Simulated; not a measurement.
`[CH3][SnH]([F])[SH]` → F• + `[CH3][SnH][SH]`•  (homolysis of the F–Sn bond)

Computed with an electronic-structure code on PBE0-D4/def2-TZVP structures; ΔE is electronic, products minus reactants. CCSD(T)/CBS adds triple-zeta CCSD(T) − MP2 to the extrapolated MP2 energy (def2 sets, frozen cores). This one scheme is used for every species, atoms too. Functionals use def2-TZVPP. HSE06 is defined as in plane-wave codes. No spin–orbit coupling; open shells (•) take unrestricted orbitals. Spin–orbit coupling would lower the free atoms: a little for F. Elements past krypton have def2 core potentials. For Sn outer-core shells are correlated without core-valence functions, so the limit isn't a true one: a few kJ/mol of doubt a bond, and 10 to 20 or more in all where bonds break to atoms. One conformer a species, not always the lowest.

CCSD(T)/CBS gives +516.5 kJ/mol.

Task: Another level gave +492.4 kJ/mol. Which?
A. B2PLYP/def2-TZVPP
B. SCS-MP2/def2-TZVPP
C. HSE06/def2-TZVPP
D. ωB97M-V/def2-TZVPP

Result: A. B2PLYP 492.4, SCS-MP2/def2-TZVPP 507.6, HSE06 481.3, ωB97M-V 499.2 kJ/mol.

Task: What do rigid-rotor, harmonic-oscillator terms from PBE0-D4/def2-TZVP frequencies (298.15 K, 1 bar) make of the CCSD(T)/CBS value? (Best estimate.)

Result: the program gave: ΔZPE = -8.3 kJ/mol, ΔH = +511.0 kJ/mol, ΔS = 136 J/(mol·K), ΔG = +470.3 kJ/mol. Open shells count their whole term as degenerate.

Largest T1 diagnostic among the species: 0.015.

The D4 term adds +3.4 kJ/mol with B3LYP and +2.0 kJ/mol with PBE0; it sums over pairs of atoms, weighted by their polarisabilities, and B3LYP, whose exchange is more repulsive, gets the larger term. Leaving LDA and LC-ωPBE aside and taking each functional with its dispersion term where it has one, the values, not all of them listed here, spread over 47.4 kJ/mol, from BHLYP-D4 to ωB97X-V. LDA lies +77.4 kJ/mol from PBE without D4, its usual overbinding. From BLYP to BHLYP (50 % exact exchange), in def2-TZVPP and without D4, ΔE moves by −28.7 kJ/mol: exact exchange takes away binding that semilocal exchange gives to molecules.

B3LYP here is the variant with VWN-RPA as its local correlation; programs differ in this.

CCSD(T)/CBS has its own doubt, a few kJ/mol and more with outer-core shells, so smaller differences from it don't rank the levels.

Wall times of runs on species here (8 to 9 atoms): PBE0-D4/def2-TZVPP single point (2 runs), 2 to 2.7 s each; BHLYP-D4/def2-TZVPP single point (2 runs), 2 to 3.1 s each; B97M-V/def2-TZVPP single point (2 runs), 5.5 to 8 s each; wB97M-V/def2-TZVPP single point (2 runs), 7 to 10 s each; PBE0-D4/def2-TZVP vibrational analysis (2 runs), 66 s to 2.5 min each; CCSD(T)/def2-TZVPP single point (2 runs), 93 s to 2.6 min each. They ran on 4 threads of Arm Neoverse V2 (where recorded). Some hosts were shared, so the times are rough. The program was a development build.
